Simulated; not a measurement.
C2H8B2O can be A, `BCC(B)O`, or B, `CBBOC`.

Gas-phase electronic energies from the program, PBE0-D4/def2-TZVP geometries. CBS: MP2 limit from def2 TZ/QZ plus the TZ coupled-cluster correction, frozen cores. Functionals use def2-TZVPP. B3LYP here is the variant with VWN-RPA as its local correlation; programs differ in this. One conformer a species, not always the lowest.

Q: Which is lower in electronic energy at CCSD(T)/CBS, and by how much? (Estimate.)

A: Computed: B, by 162.3 kJ/mol.

Q: Give E(B) − E(A) in kJ/mol with ωB97M-V, B3LYP, r2SCAN-D4, B3LYP-D4, MP2/def2-TZVPP, CCSD/def2-TZVPP, PBE0-D4. (Estimate.)

A: the program gave: ωB97M-V -162.3, B3LYP -176.5, r2SCAN-D4 -170.2, B3LYP-D4 -172.7, MP2/def2-TZVPP -159.4, CCSD/def2-TZVPP -164.1, PBE0-D4 -167.6. None reverses the order clearly.

Largest T1 diagnostic: 0.013.

From PBE to PBE0 (25 % exact exchange), in def2-TZVPP and without D4, E(B) − E(A) moves by +4.1 kJ/mol. The D4 term adds +3.8 kJ/mol with B3LYP and +1.7 kJ/mol with PBE0; it sums over pairs of atoms, weighted by their polarisabilities, and B3LYP, whose exchange is more repulsive, gets the larger term.

Wall-clock times of runs on species here (13 atoms): PBE0-D4/def2-TZVPP single point (2 runs), 2.1 to 2.6 s each; CCSD(T)/def2-TZVPP single point (2 runs), 2 to 3 min each. They ran on 4 threads of Arm Neoverse V1 or Arm Neoverse V2. The hosts were shared, and the program was a development build.
